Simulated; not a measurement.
The numbers below are computed, except where a source is named.
Task: These are the eigenvalues of the occupied orbitals of an atom or ion with whole-number occupations (eV). Code: a radial shooting solver on a logarithmic mesh with Libxc functionals. Model: Dirac Kohn-Sham, Slater X-alpha with alpha = 0.667, spin-unpolarised, spherical densities, point nucleus.

orbital  eigenvalue
1s1/2     -174648.8
2s1/2     -35090.44
2p1/2     -33971.07
2p3/2     -25114.95
3s1/2     -9503.566
3p1/2     -9004.787
3p3/2     -6880.240
3d3/2     -6161.413
3d5/2     -5783.502
4s1/2     -2853.252
4p1/2     -2620.842
4p3/2     -2023.185
4d3/2     -1678.143
4d5/2     -1578.340
4f5/2     -1124.705
4f7/2     -1095.729
5s1/2     -913.3338
5p1/2     -812.8775
5p3/2     -642.5325
5d3/2     -499.6237
5d5/2     -474.2550
6s1/2     -347.4314
6p1/2     -309.1686
5f5/2     -304.6022
5f7/2     -299.0211
6p3/2     -263.9714

Which element is it, and in what charge state? The configuration may be excited. Open shells, if any, fill j = l - 1/2 first.

Result: Z = 108, hassium, charge +14: Hs14+ in [Rn] 5f8. The list shows which subshells hold electrons but not how many an open one holds; the 1s level, -6418.2 hartree, gives Z - s = 113.3 by -(Z - s)^2/2, which with screening and relativity narrows Z to a few neighbours, and the depths of the outer levels then fix element, charge and occupations together.

Run time: the run behind this took 0.27 s on one thread (processor not recorded).
